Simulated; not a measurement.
Results of a calculation; reference values are marked as such.
Species: the lawrencium ion Lr61+. Configuration: [Kr] 4d6.

Code: a radial shooting solver on a logarithmic mesh with Libxc functionals. Model: scalar-relativistic Kohn-Sham, LDA (Slater exchange, VWN5 correlation), spin-polarised, spherical densities, finite nucleus; open shells are filled with parallel spins first (spin-orbit coupling, left out, can overturn this in heavy ions); Fermi nuclear charge, rms radius 5.95 fm (estimated from 0.836 A^(1/3) + 0.57 fm).

Energy parts (eV):
total: -938460.68
kinetic: 1184900.11
electron-nucleus: -2282997.52
Hartree: 170969.60
exchange-correlation: -11332.87

Orbitals (lengths in bohr, moments of r in powers of bohr; <r^-3> diverges for s and p1/2; r(max) is where P^2 peaks):
orbital  occ.  eigenvalue (eV)      <r>    r(max)  <r^-3>
1s up       1        -157147.7  0.01143  0.006499       -
1s down     1        -157147.4  0.01143  0.006499       -
2s up       1        -33568.73  0.04792   0.04018       -
2s down     1        -33562.07  0.04791   0.04017       -
2p up       3        -27330.57  0.04632   0.03567   78110
2p down     3        -27324.45  0.04631   0.03566   78140
3s up       1        -11266.44   0.1231    0.1143       -
3s down     1        -11261.80   0.1231    0.1143       -
3p up       3        -9562.268   0.1295    0.1198   20370
3p down     3        -9557.256   0.1294    0.1198   20380
3d up       5        -8367.614   0.1182   0.09832    2015
3d down     5        -8361.227   0.1182   0.09836    2015
4s up       1        -5185.623   0.2487    0.2444       -
4s down     1        -5170.617   0.2487    0.2443       -
4p up       3        -4570.750   0.2659    0.2624    6956
4p down     3        -4556.032   0.2660    0.2624    6946
4d up       5        -4097.575   0.2648    0.2586   682.3
4d down     1        -4082.732   0.2650    0.2585   681.8

The highest occupied level is 4d down at -4082.7 eV. For comparison, the ionisation energy in NIST's Atomic Spectra Database is 4082 eV (theoretical). In exact Kohn-Sham theory the highest level is minus the ionisation energy, but local and semilocal functionals leave it too shallow, through self-interaction and a potential that decays too fast; potentials with the right tail come closer. The electron density at the nucleus is 1.772e+07 e/bohr^3 (large components only). The density falls to 0.001 e/bohr^3 at r = 0.75 bohr.

Run time: the calculation behind this took 0.26 s (wall time) on one thread (processor not recorded).
